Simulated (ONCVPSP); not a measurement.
## Pseudopotential generation for americium: ONCV, LDA (Perdew-Wang 92), fully relativistic.

| Quantity | Value |
| --- | --- |
| Element | americium (Am) |
| Generator | ONCVPSP 4.0.1 |
| Type | optimised norm-conserving Vanderbilt (ONCV) |
| Functional | LDA (Perdew-Wang 92) |
| Relativity | fully relativistic |
| Frozen core | [Xe] 4f14 5d10 5f7 |
| Valence charge | 10 |
| Reference configuration | 6s2 6p6 7s1.75 7p0.25 |
| Partial waves | 6s+7s: rc 2.25 bohr, ncon 4, nbas 7, qcut 5.1 1/bohr, 2 projectors; 6p+7p: rc 2.85 bohr, ncon 4, nbas 7, qcut 4.7 1/bohr, 2 projectors; d scattering state at 0.04 Ha: rc 2.40 bohr, ncon 4, nbas 7, qcut 3.4 1/bohr, 1 projector |
| Local potential | polynomial inside 2.20 bohr (lpopt 5, dvloc0 0 Ha) |
| Core correction | Teter function, fcfact 3.25, rcfact 1.1 |

Open shells are filled in proportion to 2j + 1.

In the d channel the program set the typed energies aside and used 0.050 Ha (j = l + 1/2; the other j can differ).

All-electron outer shells of the reference configuration (LDA (PZ), scalar-relativistic, ld1.x):

```csv
shell,level (eV),outermost node (bohr),outermost maximum (bohr)
6s,-51.50,0.73,1.26
6p,-23.45,0.83,1.52
7s,-4.35,1.66,3.39
5f,-3.10,0.41,0.96
7p,-1.23,2.14,5.06
```

Question: Estimate the cutoffs (Ha) at which the residual kinetic energy of the hardest occupied pseudo-wave falls to 1 and 0.1 mHa per electron.

Answer: 9.8 Ha and 12 Ha.

Question: Does the potential have ghost states?

Answer: No bound ghost flagged; GHOST(+) flagged for s at 82.8 eV.

Its largest configuration-test error is -574 meV (6s2 6p5 7s2 7p0). 1 of 4 tests not solved or not reliable.

The ONCVPSP run behind this took 8.3 s (wall time) on one thread (processor not recorded).
